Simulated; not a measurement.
The numbers below are computed, except where a source is named.
Ionisation ladder of tellurium, from Te I to Te VIII. Each ion is in the ground configuration listed by NIST, and IE = E(next ion) - E(this ion). Code: a radial shooting solver on a logarithmic mesh with Libxc functionals. Model: Dirac Kohn-Sham, PBE, spin-unpolarised, spherical densities, finite nucleus; open shells fill j = l - 1/2 first; Fermi nuclear charge, rms radius 4.7423 fm.

| species | configuration | IE, Delta-SCF (eV) | -e(HOMO) (eV) | HOMO | IE, NIST (eV) | kind | error (eV) |
|---|---|---|---|---|---|---|---|
| Te I | [Kr] 4d10 5s2 5p4 | 9.352 | 5.622 | 5p3/2 | 9.010 | exp. | +0.342 |
| Te II | [Kr] 4d10 5s2 5p3 | 17.451 | 13.255 | 5p3/2 | 18.6 | exp. | -1.149 |
| Te III | [Kr] 4d10 5s2 5p2 | 27.537 | 22.837 | 5p1/2 | 27.84 | exp. | -0.303 |
| Te IV | [Kr] 4d10 5s2 5p1 | 37.334 | 32.341 | 5p1/2 | 37.416 | exp. | -0.082 |
| Te V | [Kr] 4d10 5s2 | 59.090 | 53.222 | 5s1/2 | 59 | exp. | -0.210 |
| Te VI | [Kr] 4d10 5s1 | 71.135 | 65.035 | 5s1/2 | 69 | theory | +2.035 |
| Te VII | [Kr] 4d10 | 123.96 | 113.09 | 4d5/2 | 124.2 | exp. | -0.2 |
| Te VIII | [Kr] 4d9 | 146.31 | 134.98 | 4d5/2 | 143 | theory | +3.3 |

Reference values: NIST Atomic Spectra Database (exp. = measured, semi-emp. = semi-empirical, theory = theoretical value adopted there). Errors are taken from the NIST values before rounding. The ionisation energy per charge of the ion left behind rises most, in proportion, at Te VII ([Kr] 4d10), from 11.856 to 17.708 eV. Against the entries that are not theoretical the mean signed error is -0.7 % and the largest -6.2 %. Spin polarisation and multiplet splitting are left out, so open shells lie too high by an amount that depends on their filling.

Beside tabulated values, note that spin-unpolarised runs miss the spin-polarisation part of the exchange energy of open shells.

Run times: 9 timed runs behind this took 0.1 to 3.1 s of wall time each (median 0.12 s), on one thread (processor not recorded).
